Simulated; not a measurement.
Input (RPA@PBE/cc-pVTZ):

Input:
```yaml
crystal:
  periodic: [false, false, false]
  atoms:
    - {symbol: N, position_ang: [0.89819675, -0.79076357, -0.08377368]}
    - {symbol: C, position_ang: [-0.28056431, -0.22367917, 0.05090285]}
    - {symbol: O, position_ang: [-0.63522249, 0.98571426, 0.03683495]}
    - {symbol: H, position_ang: [1.57052150, -0.02489384, -0.21783311]}
    - {symbol: H, position_ang: [-1.09273298, -0.98340020, 0.20415215]}
basis:
  gaussian:
    orbitals: cc-pVTZ
hamiltonian:
  xc: pbe
total_charge: -1
magnetization: {spin_polarized: false}
correlation: {method: rpa, electrons: outside_noble_gas}
```

End of the output:

```
integrals: 0.08 GiB planned
699 factors; integrals over basis functions are off by at most 1.2e-3 eV
mean field: 0.37 GiB planned
mean field evaluation 1: about -4600.8007 eV, gradient 3.7e1 eV
mean field evaluation 2: about -4600.7948 eV, gradient 3.7e1 eV
mean field evaluation 4: about -4602.4354 eV, gradient 2.3e1 eV
mean field evaluation 8: about -4603.5023 eV, gradient 5.9e-1 eV
mean field evaluation 16: about -4603.5026 eV, gradient 8.4e-5 eV
mean field -4603.50255454 eV, -169.1755985134 hartree, gradient 1.5e-6 eV, S^2 0.000000; 0 other end points of the search recorded, 0 dependent functions left out
3 core orbitals not correlated
reference -4581.20183884 eV, -168.3560623273 hartree; 9, 9 occupied and 106, 106 virtual orbitals, 699 factors
Total energy: -4607.01955729 eV, -169.3048459805 hartree
```
